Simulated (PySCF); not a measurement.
## Bond energies at MP2/def2-TZVPP beside a composite method

PySCF, lowest determinants of a PBE0 search. The composite is CCSD(T) extrapolated to the basis-set limit from two correlation-consistent sets, with core-valence (CV) and scalar-relativistic (SR) terms as its label shows; it has no spin–orbit coupling and nothing beyond (T).

```
species  state (unpaired electrons)  De MP2 (eV)  De composite (eV)              composite  dissociates to
    Na2      singlet (closed shell)         0.52               0.75     CCSD(T)/CBS(DT)+SR         Na + Na
   ZnSe      singlet (closed shell)         1.32               1.20        CCSD(T)/CBS(TQ)         Zn + Se
     CO      singlet (closed shell)        11.51              11.26  CCSD(T)/CBS(TQ)+CV+SR           C + O
     BI      singlet (closed shell)         3.81               3.75     CCSD(T)/CBS(TQ)+CV           B + I
    SbO               doublet (π ↑)         4.27               4.16        CCSD(T)/CBS(DT)          Sb + O
    Mg2      singlet (closed shell)         0.04               0.05     CCSD(T)/CBS(DT)+SR         Mg + Mg
   AtCl      singlet (closed shell)         2.33               2.36     CCSD(T)/CBS(TQ)+CV         At + Cl
    LiB          triplet (σ ↑, π ↑)         1.16               1.25  CCSD(T)/CBS(TQ)+CV+SR          Li + B
```

Question: Does MP2 bind more or less than the composite, by how much on average, and where is the difference largest?

Answer: MP2/def2-TZVPP binds about as much on average, method and basis taken together: the mean signed difference is +0.02 eV and the mean absolute one 0.11 eV; it is largest for CO (+0.25 eV).

The molecules are drawn from runs that passed checks on state, spin purity and fit, so the hardest cases are missing and the errors look smaller than over all diatomics.

Correlated steps freeze the inner cores (1 to 14 orbitals); shallow outer-core shells are correlated. UHF and ROHF references stand side by side, which adds small steps between rows. Weak bonds: Mg2. Basis-set superposition, not corrected here, can be much of De in a small basis, most of all at correlated wavefunction levels. These are scalar-relativistic numbers at best; spin–orbit coupling would shift them, the dissociation energy most. Where the molecule has an RHF reference, its open-shell atoms are computed with UHF. The CCSD T1 diagnostic is raised in BI, ZnSe, a sign that a single reference may not be enough there. States were picked by a PBE0 search and need not be the measured ground states.
